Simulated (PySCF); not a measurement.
What settings do to a single point of Th(NH)2

The sound run of Th(NH)2 (singlet) uses PySCF 2.14.0, RKS B3LYP, Th Stuttgart RSC 1997 with ECP60, N def2-SVP, H def2-SVP; non-relativistic Hamiltonian with scalar-relativistic core potentials where named; density fitting; no spin-orbit coupling, grid (50, 194), threshold 1e-8 Eh and 55 cycles, at the relaxed geometry:

```xyz
5

Th    1.0249    0.0732    0.0000
N    -0.0644   -0.0046    1.6768
H    -0.8282   -0.0591    2.3519
N    -0.0644   -0.0046   -1.6768
H    -0.8282   -0.0591   -2.3519
```

There Th1 has a Mulliken charge of 0.74 e and the dipole about the centre of mass is 4.85 D. Each run below changes one thing and starts from free metal ions and neutral atoms unless it says otherwise; with 55 cycles, smearing, a level shift and second-order steps follow where DIIS fails, and their cycles count. Energy shifts count from the sound run. On f atoms grids over 110 angular points are at least (60, 302).

```
                change    outcome  cycles  energy shift (eV)  largest force component (eV/Å)  charge on Th1 (e)  dipole about the centre of mass (D)
all coordinates × 1.05  converged      12               0.41                            3.48               0.70                                 5.42
```

Question: One further run converged with energy shift (eV) -0.0223, largest force component (eV/Å) 0.03, charge on Th1 (e) 0.74, dipole about the centre of mass (D) 4.85. Which change was it?
A. cycle limit 8
B. grid (40, 110)
C. threshold 1e-05

Answer: B.

Question: And the other changes listed?

Answer: 
```
         change        outcome  cycles  energy shift (eV)  largest force component (eV/Å)  charge on Th1 (e)  dipole about the centre of mass (D)
  cycle limit 8  not converged       8                  –                               –                  –                                    –
threshold 1e-05      converged       9             0.0001                            0.02               0.75                                 4.88
```

Forces carry noise of the integration grid, about 0.01 to 0.03 eV/Å.

Time and hardware: 7 timed runs behind this (inputs of 5 atoms; 1 unconverged or failed) lasted 2 s to 1.7 min of wall time each (median 6.8 s), on 2 threads of Arm Neoverse V1. The hosts were shared, so the times are rough.
